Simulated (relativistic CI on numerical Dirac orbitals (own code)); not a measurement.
These numbers are calculated, not measured: Dirac-Coulomb-Breit CI, orbitals from a KLI potential per configuration, model QED (radiative potential, 1s self-energy scaled to tabulated hydrogen-like ionisation energies up to Z = 110 and extrapolated), unscaled Slater integrals (own radial code, finite nucleus).

Configurations in the expansion (outside the closed core [Ar] 3d10): 4s2.4p2, 4s2.4p.4d, 4s.4p3, 4s2.4d2, 4s2.4p.4f, 4p4, 4s.4p2.4d, 4s2.4f2, 4s.4p2.4f, 4s2.4d.4f, 4p2.4d2, 4s.4p.4d2, 4p2.4f2, 4p3.4d, 4s.4p.4d.4f, 4p3.4f, 4s2.4d.5s, 4s2.4p.5s, 4s.4p.4f2, 4s2.4f.5s, 4p2.4d.4f, 4s2.4p.5p, 4s.4p.4d.5s, 4p3.5s, 4s2.4p.5d, 4s.4p2.5s, 4s.4p.4f.5s, 4s2.4p.5f, 4s2.4p.5g, 4s2.5s2, 4p2.4d.5s, 4s.4p2.5p, 4p2.4f.5s, 4s2.4p.6s, 4s.4p2.5d, 4s.4p2.5f. Levels of other configurations are missing.

At this charge energies of transitions that change n are usually good to better than 1 %, and those within a shell (Δn = 0) to a few per cent.

Outline of the computed level scheme of Cn LXXXI. Lowest level of each configuration: 4s2.4p2 3P_0 at 0.00 eV; 4s.4p3 3P°_2 at 1158.26 eV; 4s2.4p.4d 3F°_2 at 1242.23 eV; 4s.4p2.4d 3D_1 at 1455.58 eV; 4s2.4p.4f 3G_3 at 1740.16 eV; 4s.4p2.4f 3F°_2 at 1954.43 eV; 4p4 3P_2 at 2348.14 eV.

Some strong electric-dipole decays among the lowest 45 levels: 4s2.4p.4d 3D°_1 → 4s2.4p2 3P_0 (6.2e+13 s⁻¹); 4s2.4p.4d 3P°_0 → 4s2.4p2 3P_1 (4.4e+13 s⁻¹); 4s2.4p.4d 3P°_1 → 4s2.4p2 3P_1 (4.1e+13 s⁻¹); 4s2.4p.4d 3F°_3 → 4s2.4p2 1D_2 (3.5e+13 s⁻¹); 4s2.4p.4d 3D°_2 → 4s2.4p2 1D_2 (3.4e+13 s⁻¹); 4s.4p3 1D°_2 → 4s2.4p2 1D_2 (3.3e+13 s⁻¹); 4s.4p3 3S°_1 → 4s2.4p2 1D_2 (3.0e+13 s⁻¹); 4p4 1S_0 → 4s.4p3 1P°_1 (2.4e+13 s⁻¹).

LS names give the leading component of a level, which can be under half, so a name can repeat, a term be missing and a line seem to break the LS rules.

Timing: the calculation behind this took 3.6 s of wall time on one thread (processor not recorded).
